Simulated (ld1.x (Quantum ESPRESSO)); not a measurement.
Scattering properties, PAW potential for Tb (Z = 65)

| Quantity | Value |
| --- | --- |
| Element | terbium (Tb) |
| Generator | ld1.x (Quantum ESPRESSO) 7.5 |
| Type | PAW |
| Functional | PW91 |
| Relativity | fully relativistic |
| Frozen core | [Kr] 4d10 4f8 |
| Valence charge | 11 |
| Reference configuration | 5s2 5p6 5d1 6s1.75 6p0.25 |
| Partial waves | 5s (bound): rcut 1.70, rcutus 1.95 bohr; 6s (bound): rcut 1.70, rcutus 1.95 bohr; 5p (bound): rcut 2.00, rcutus 2.45 bohr; 6p (bound): rcut 2.00, rcutus 2.45 bohr; 5d (bound): rcut 3.35, rcutus 3.70 bohr; 5d channel at 0.4 Ry: rcut 3.35, rcutus 3.70 bohr |
| Local potential | all-electron potential smoothed inside 2.90 bohr (lloc = -1) |
| Core correction | Bessel-smoothed model core, default radius (core density twice the valence density) |
| Augmentation charge | BESSEL, radius 1.75 bohr |

Open shells are filled in proportion to 2j + 1 (rel_dist='average').

The phase is arctan(r·u′/u) with u = r·R(r), unwrapped; energies in Ry, scanned from -6 to 5 Ry. A pole is an energy at which the radial function vanishes at the test radius. The pseudo phase is shifted by a multiple of π to meet the all-electron one at the reference energy, and phase errors are pseudo minus all-electron; the curves can meet again beyond the range given. Levels narrower than the energy grid can be missing from the lists of poles.

```json
{"channel": "s", "radius (bohr)": "3.98", "reference energy (Ry)": "-0.33", "poles, all-electron": "0.40, 4.16", "poles, pseudo": "0.40, 4.08", "unbroken range about the reference energy with phases within 0.05 rad": "below 2.0", "phase error 1 Ry above the reference energy (rad)": "-0.000"}
{"channel": "p1/2", "radius (bohr)": "3.98", "reference energy (Ry)": "-0.13", "poles, all-electron": "-2.31, 1.02, 4.95", "poles, pseudo": "-2.31, 1.01, 4.44", "unbroken range about the reference energy with phases within 0.05 rad": "below 2.2", "phase error 1 Ry above the reference energy (rad)": "-0.001"}
{"channel": "p3/2", "radius (bohr)": "3.98", "reference energy (Ry)": "-0.11", "poles, all-electron": "-1.96, 1.19", "poles, pseudo": "-1.96, 1.18, 4.61", "unbroken range about the reference energy with phases within 0.05 rad": "below 2.4", "phase error 1 Ry above the reference energy (rad)": "-0.001"}
{"channel": "d3/2", "radius (bohr)": "3.98", "reference energy (Ry)": "-0.21", "poles, all-electron": "-0.02, 2.54", "poles, pseudo": "-0.03, 1.78", "unbroken range about the reference energy with phases within 0.05 rad": "below 0.8", "phase error 1 Ry above the reference energy (rad)": "-0.030"}
{"channel": "d5/2", "radius (bohr)": "3.98", "reference energy (Ry)": "-0.19", "poles, all-electron": "0.01, 2.59", "poles, pseudo": "0.01, 1.83", "unbroken range about the reference energy with phases within 0.05 rad": "below 0.9", "phase error 1 Ry above the reference energy (rad)": "-0.027"}
```

The ghost test of this file was not conclusive.

Phases in the p1/2 channel:

```
E (Ry)  all-electron  pseudo
 -6.00         1.465   1.465
 -5.74         1.462   1.462
 -5.48         1.460   1.460
 -5.22         1.456   1.456
 -4.96         1.453   1.453
 -4.70         1.450   1.450
 -4.44         1.446   1.446
 -4.18         1.442   1.442
 -3.92         1.437   1.437
 -3.66         1.431   1.431
 -3.40         1.425   1.425
 -3.14         1.418   1.418
 -2.88         1.409   1.409
 -2.62         1.397   1.397
 -2.36         1.334   1.334
 -2.10        -1.752  -1.752
 -1.84        -1.772  -1.772
 -1.58        -1.794  -1.794
 -1.32        -1.823  -1.823
 -1.06        -1.863  -1.864
 -0.80        -1.928  -1.928
 -0.54        -2.050  -2.050
 -0.28        -2.360  -2.360
 -0.02        -3.379  -3.379
  0.24        -4.262  -4.262
  0.50        -4.528  -4.528
  0.76        -4.643  -4.644
  1.02        -4.713  -4.715
  1.28        -4.767  -4.769
  1.54        -4.817  -4.822
  1.80        -4.874  -4.883
  2.06        -4.955  -4.977
  2.32        -5.103  -5.175
  2.58        -5.515  -5.874
  2.84        -6.739  -7.167
  3.10        -7.403  -7.545
  3.36        -7.603  -7.677
  3.62        -7.694  -7.746
  3.88        -7.747  -7.790
  4.14        -7.783  -7.823
  4.40        -7.811  -7.850
  4.66        -7.833  -7.876
  4.92        -7.852  -7.902
```

Cost: the run behind this took 3.6 s of wall time on one thread (processor not recorded).
